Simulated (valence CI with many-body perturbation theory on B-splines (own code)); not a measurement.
## E1 transitions of Db2+

Level of theory: relativistic CI+MBPT: three valence electrons over a frozen Dirac-Fock core [Rn] 5f14, a basis of 7 s, 7 p, 8 d, 6 f, 4 g, 1 h functions for each j, with the one-electron correlation potential Σ1, the two-electron term Σ2, the three-electron term Σ3, Breit, model QED; selected CI, second order for the rest, scaled by the run's own slope (own B-spline code, finite nucleus).

No measured levels were compared; by estimate terms of the open shell hold to 2 to 4 % of their energy, and close levels can change places; different configurations can be misplaced against each other by 1,000 to 8,000 cm⁻¹.

Lines 151 to 200 of 575 in falling wavelength, among levels below 17.104 eV, chosen from the strongest by gf and those to the six lowest levels. Wavelengths and rates use the calculated energies, so an error of 2000 cm⁻¹ moves a line at 218.7 nm by 4.4 % and its rate by three times that or more. Electric multipoles are in the length gauge, E1 and E2 with the static RPA response of the core. Weak lines are less certain than strong ones. Lines between different terms over intervals too small for the method are left out, as are lines whose strength nearly cancels. Where a level lies close to another of its J and parity, the split of strength between their lines is uncertain. The highest levels of a list are the least certain.

Levels are named by their leading jj configuration (3d3/2^4 stands for four electrons in 3d with j = 3/2), which in mixed levels can hold well under half, so a name can repeat and another be missing. Letters in brackets count levels of one name in rising energy.

```csv
λ vac (nm),Upper,Lower,A (s⁻¹),S (a.u.) with core polarisation,S without
218.7,(6d5/2^2 7p3/2) J=5/2 [b],(6d5/2^3) J=5/2,1.55e+08,4.79e+00,5.46e+00
218.5,(6d5/2^2 7p1/2) J=7/2,(6d3/2^2 6d5/2) J=9/2 [b],6.83e+07,2.81e+00,3.75e+00
218.0,(6d3/2 6d5/2 7p1/2) J=7/2 [b],(6d3/2 6d5/2 7s) J=7/2 [b],1.47e+08,6.02e+00,7.81e+00
217.4,(6d5/2 7s 8s) J=7/2 [b],(6d5/2^2 7p1/2) J=7/2,9.88e+07,4.01e+00,4.21e+00
216.8,(6d3/2 6d5/2 7d5/2) J=5/2 [b],(6d3/2 6d5/2 7p3/2) J=3/2 [c],1.05e+08,3.16e+00,3.61e+00
215.7,(6d3/2 6d5/2 7d3/2) J=5/2 [a],(6d3/2 6d5/2 7p3/2) J=5/2 [a],9.52e+07,2.83e+00,2.93e+00
215.0,(6d3/2 6d5/2 7d5/2) J=9/2 [a],(6d3/2 6d5/2 7p3/2) J=7/2 [b],1.43e+08,7.01e+00,7.38e+00
214.6,(6d3/2 6d5/2 7p1/2) J=5/2 [a],(6d3/2 6d5/2 7s) J=7/2 [a],6.16e+07,1.80e+00,2.45e+00
214.6,(6d5/2^2 7p1/2) J=7/2,(6d3/2 6d5/2^2) J=7/2 [a],9.73e+07,3.80e+00,5.01e+00
214.4,(6d5/2 7s 7p1/2) J=3/2,(6d5/2 7s^2) J=5/2,1.80e+08,3.50e+00,4.74e+00
214.3,(6d3/2^2 7d5/2) J=9/2,(6d3/2^2 7p3/2) J=7/2,2.68e+08,1.30e+01,1.37e+01
214.2,(6d3/2 6d5/2 7d5/2) J=7/2 [a],(6d3/2 6d5/2 7p3/2) J=7/2 [b],1.06e+08,4.11e+00,4.46e+00
214.2,(6d3/2 6d5/2 7d5/2) J=7/2 [a],(6d3/2 6d5/2 7p3/2) J=5/2 [a],1.01e+08,3.93e+00,3.96e+00
213.8,(7s 7p1/2^2) J=1/2,(6d3/2 7s 7p1/2) J=1/2,3.05e+08,2.94e+00,4.11e+00
213.0,(6d5/2 7s 7d5/2) J=9/2 [a],(6d5/2 7s 7p3/2) J=7/2,1.55e+08,7.41e+00,7.26e+00
212.7,(6d5/2^2 8s) J=7/2,(6d3/2 6d5/2 7p3/2) J=7/2 [c],6.82e+07,2.59e+00,2.92e+00
212.1,(6d3/2 6d5/2 7p1/2) J=5/2 [a],(6d5/2 7s^2) J=5/2,1.15e+08,3.26e+00,4.36e+00
211.2,(6d3/2 7p1/2^2) J=3/2,(6d3/2^2 7p1/2) J=3/2,4.56e+08,8.48e+00,1.18e+01
210.7,(6d3/2 6d5/2 7d5/2) J=9/2 [b],(6d3/2 6d5/2 7p3/2) J=9/2 [b],2.89e+08,1.33e+01,1.42e+01
210.7,(6d5/2 7s 8s) J=7/2 [b],(6d3/2^2 7p3/2) J=7/2,1.17e+08,4.32e+00,4.74e+00
210.5,(6d5/2^2 8s) J=9/2,(6d3/2 6d5/2 7p3/2) J=7/2 [c],1.01e+08,4.67e+00,4.98e+00
210.4,(6d3/2 6d5/2 7d3/2) J=9/2 [a],(6d3/2 6d5/2 7p3/2) J=9/2 [a],7.96e+07,3.66e+00,3.72e+00
209.2,(6d3/2 6d5/2 7d3/2) J=7/2 [c],(6d3/2 6d5/2 7p3/2) J=7/2 [c],1.33e+08,4.81e+00,5.01e+00
208.9,(6d5/2 7s 7d5/2) J=11/2,(6d3/2 6d5/2 7p3/2) J=11/2,1.59e+08,8.57e+00,9.38e+00
208.6,(6d3/2 6d5/2 7p3/2) J=9/2 [a],(6d3/2 6d5/2^2) J=9/2,1.06e+08,4.74e+00,5.87e+00
207.5,(6d3/2 6d5/2 7p1/2) J=7/2 [a],(6d3/2 6d5/2 7s) J=7/2 [a],2.73e+08,9.63e+00,1.28e+01
207.0,(6d3/2 6d5/2 7p3/2) J=3/2 [b],(6d3/2 6d5/2^2) J=3/2 [a],1.46e+08,2.55e+00,2.97e+00
206.8,(6d5/2 7s 8s) J=7/2 [a],(6d3/2^2 7p3/2) J=5/2,8.60e+07,3.00e+00,3.16e+00
206.3,(6d5/2^2 7p3/2) J=3/2 [a],(6d5/2^3) J=5/2,2.14e+08,3.70e+00,4.29e+00
206.3,(6d3/2 6d5/2 7d5/2) J=7/2 [b],(6d3/2 6d5/2 7p3/2) J=7/2 [b],1.82e+08,6.32e+00,6.71e+00
205.8,(6d3/2 6d5/2 7d5/2) J=9/2 [b],(6d3/2 6d5/2 7p3/2) J=7/2 [c],2.93e+08,1.26e+01,1.33e+01
205.6,(6d3/2^2 7p3/2) J=5/2,(6d3/2^2 6d5/2) J=7/2,1.35e+08,3.47e+00,4.19e+00
205.5,(6d5/2 7p1/2^2) J=5/2,(6d3/2 6d5/2 7p1/2) J=7/2 [b],1.22e+08,3.14e+00,4.29e+00
205.4,(6d3/2^2 7p1/2) J=1/2,(6d3/2^3) J=3/2,3.06e+08,2.61e+00,3.47e+00
205.2,(6d3/2 6d5/2 7p1/2) J=7/2 [a],(6d5/2 7s^2) J=5/2,3.33e+07,1.14e+00,1.51e+00
205.2,(6d5/2 7s 8s) J=7/2 [b],(6d3/2^2 7p3/2) J=5/2,2.96e+08,1.01e+01,1.08e+01
204.8,(6d3/2 6d5/2 7d5/2) J=11/2,(6d3/2 6d5/2 7p3/2) J=9/2 [a],7.12e+08,3.62e+01,3.87e+01
203.1,(6d5/2 7p1/2 7p3/2) J=5/2,(6d3/2^2 7p3/2) J=3/2 [b],1.21e+08,3.01e+00,3.16e+00
202.5,(6d3/2 6d5/2 7p1/2) J=9/2,(6d3/2 6d5/2 7s) J=9/2,2.48e+08,1.02e+01,1.35e+01
202.4,(6d3/2^2 7p1/2) J=5/2,(6d3/2^2 7s) J=3/2 [a],2.51e+07,6.16e-01,7.81e-01
202.2,(6d3/2 6d5/2 7d3/2) J=11/2,(6d3/2 6d5/2 7p3/2) J=11/2,1.43e+08,7.02e+00,7.52e+00
201.9,(6d3/2 6d5/2 7d3/2) J=5/2 [c],(6d5/2 7s 7p3/2) J=5/2 [b],1.47e+08,3.59e+00,4.16e+00
201.8,(6d3/2^2 7p1/2) J=1/2,(6d3/2^2 7s) J=1/2,4.26e+08,3.46e+00,4.56e+00
201.5,(6d3/2^2 7d5/2) J=5/2 [a],(6d3/2^2 7p3/2) J=5/2,1.88e+08,4.55e+00,5.18e+00
201.5,(6d5/2 7s 7d3/2) J=7/2 [a],(6d3/2 6d5/2 7p3/2) J=9/2 [a],9.86e+07,3.19e+00,3.63e+00
201.5,(6d5/2^2 7p3/2) J=9/2,(6d5/2^3) J=9/2,1.23e+08,4.97e+00,5.83e+00
201.3,(6d5/2 7s 7d3/2) J=9/2,(6d3/2 6d5/2 7p3/2) J=7/2 [b],1.19e+08,4.78e+00,5.07e+00
200.9,(6d3/2 7s 7p3/2) J=3/2 [a],(6d3/2 6d5/2 7s) J=3/2,1.58e+08,2.52e+00,3.17e+00
200.5,(6d3/2 7s 7p1/2) J=1/2,(6d3/2^2 7s) J=3/2 [b],4.13e+08,3.28e+00,4.37e+00
200.3,(6d5/2^2 7p3/2) J=3/2 [a],(6d3/2 6d5/2^2) J=3/2 [c],1.97e+08,3.12e+00,3.63e+00
```

Cost: the run behind this took 2.4 min (wall time) on one thread of Intel Xeon at 2.3 GHz. The host was shared, so the time is rough.
